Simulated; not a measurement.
Series: M@Si12 hexagonal prisms. All species are isolated molecules in the gas phase. Each species was relaxed from one start; no search for lower structures was made at this level. Multiplicities of some members were assumed. In the def2 sets, heavy atoms carry core potentials.

The HOMO–LUMO gap from two functionals at the same geometries (r2SCAN-D4/def2-SVP), both: PBE-D3(BJ)/def2-TZVP and B3LYP-D3(BJ)/def2-TZVP. B3LYP has the VWN-RPA correlation part, as in Gaussian.

| species | PBE-D3(BJ)/def2-TZVP (eV) | B3LYP-D3(BJ)/def2-TZVP (eV) |
|---|---|---|
| M = W (W@Si12) | 1.42 | 2.73 |
| M = Ru | 1.02 | 2.48 |
| M = Os (Os@Si12) | 0.93 | 2.30 |

Over these rows, drawn at random from the members with no instability flagged (it was tested for open shells, ions and some series alone), PBE minus B3LYP-D3(BJ): mean -1.38 eV, from -1.46 eV to -1.31 eV.
